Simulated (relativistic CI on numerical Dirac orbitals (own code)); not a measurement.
## Db LXXX: q coefficients and field-shift factors

Calculated at this level of theory: Dirac-Coulomb-Breit CI, orbitals from a KLI potential per configuration, derivatives by finite differences, unscaled Slater integrals, QED left out (own radial code, finite nucleus).

CI space (outside the closed core [Ne]): 3s2.3p6.3d8, 3s2.3p5.3d9, 3s2.3p4.3d10, 3s.3p6.3d9, 3p6.3d10, 3s.3p5.3d10, 3s2.3p6.3d7.4s, 3s2.3p6.3d7.4p. Levels of other configurations are missing.

With x = (α/α₀)² − 1 an excitation energy changes as ω = ω₀ + qx; K = 2q/ω₀ is the relative enhancement. Terms are leading LS components, so labels can repeat. The field-shift factor is F = δν/δ⟨r²⟩ for the transition from the lowest level.

Lowest level 3s2.3p6.3d8 3F_4.

```
            Level  ω₀ (cm⁻¹)   q (cm⁻¹)      K  F (GHz/fm²)
 3s2.3p6.3d8 1D_2     121427      19030  0.313         2.51
 3s2.3p6.3d8 1S_0     397821      53530  0.269           17
 3s2.3p6.3d8 3F_3    2837655  2.995e+06   2.11          496
 3s2.3p6.3d8 3P_2    2963270  3.003e+06   2.03          498
 3s2.3p6.3d8 1G_4    3009378  2.974e+06   1.98          501
 3s2.3p6.3d8 3P_1    3042127  3.029e+06   1.99          504
 3s2.3p6.3d8 3F_2    5766547  5.995e+06   2.08          992
 3s2.3p6.3d8 3P_0    6086258  6.032e+06   1.98         1010
3s2.3p5.3d9 3F°_4    7599433  3.464e+06  0.912          951
3s2.3p5.3d9 1D°_2    7733994  3.487e+06  0.902          952
3s2.3p5.3d9 3D°_3    7939359  3.501e+06  0.882          967
3s2.3p5.3d9 1P°_1    8083436  3.524e+06  0.872          922
3s2.3p5.3d9 3D°_2   10629877  6.471e+06   1.22         1450
3s2.3p5.3d9 3P°_0   10741477    6.5e+06   1.21         1450
3s2.3p5.3d9 3F°_3   10742576  6.465e+06    1.2         1440
3s2.3p5.3d9 3P°_1   10748146   6.48e+06   1.21         1450
3s2.3p4.3d10 3P_2   15617131   6.97e+06  0.893         1850
3s2.3p4.3d10 1S_0   15887742  6.992e+06   0.88         1870
3s2.3p5.3d9 3P°_2   23242223  2.851e+07   2.45       -27400
3s2.3p5.3d9 3F°_3   23311789  2.849e+07   2.44       -27400
3s2.3p5.3d9 3F°_2   25863336  3.142e+07   2.43       -26800
3s2.3p5.3d9 3D°_1   26320423  3.158e+07    2.4       -27100
  3s.3p6.3d9 3D_3   26722944  2.952e+07   2.21      -163000
```

At this charge energies of transitions that change n are usually good to better than 1 %, and those within a shell (Δn = 0) to a few per cent.
